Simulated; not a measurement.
Species: Zr4+. Configuration: [Ar] 3d9 4s2 4p6 4d1 (not the ground configuration). All-electron calculation, scalar-relativistic Kohn-Sham, TASK exchange with Perdew-Wang LDA correlation, spin-polarised, spherical densities, finite nucleus; open shells are filled with parallel spins first (spin-orbit coupling, left out, can overturn this in heavy ions); meta-GGA in the generalised Kohn-Sham scheme; Fermi nuclear charge, rms radius 4.2694 fm. Program: a radial shooting solver on a logarithmic mesh with Libxc functionals.

Radial electron density D(r) = 4 pi r^2 rho(r):

```
   r/bohr * D(r) (the largest magnitude, 61.7, reaches the edge; | marks zero)
 0.002775 |   *
 0.003179 |    *
 0.003613 |     *
  0.00414 |      *
 0.004705 |        *
  0.00539 |          *
 0.006127 |            *
 0.007019 |               *
 0.007978 |                  *
  0.00914 |                     *
  0.01039 |                         *
   0.0119 |                             *
  0.01353 |                                *
   0.0155 |                                    *
  0.01761 |                                       *
  0.02018 |                                          *
  0.02312 |                                           *
  0.02628 |                                            *
   0.0301 |                                           *
  0.03421 |                                          *
   0.0392 |                                        *
  0.04455 |                                      *
  0.05104 |                                     *
  0.05801 |                                     *
  0.06646 |                                        *
  0.07554 |                                           *
  0.08654 |                                                *
  0.09836 |                                                    *
   0.1127 |                                                      *
   0.1281 |                                                     *
   0.1467 |                                                *
   0.1668 |                                          *
   0.1911 |                                    *
   0.2172 |                                *
   0.2488 |                                *
   0.2828 |                                  *
    0.324 |                                      *
   0.3712 |                                       *
   0.4218 |                                    *
   0.4833 |                              *
   0.5493 |                      *
   0.6293 |               *
   0.7153 |          *
   0.8195 |        *
   0.9314 |        *
    1.067 |        *
    1.213 |       *
    1.389 |      *
    1.579 |    *
    1.809 |  *
    2.056 |*
    2.356 |*
    2.677 *
    3.068 *
    3.486 *
    3.994 *
     4.54 *
    5.201 *
```

D(r) has 4 maxima, at r = 0.0261, 0.115, 0.365, 1.00 bohr, and minima at 0.0527, 0.235, 0.917 bohr, inside which lie 2.04, 11.02, 28.37 electrons.

Timing: the run behind this needed 0.21 s (wall time) on one thread (processor not recorded).
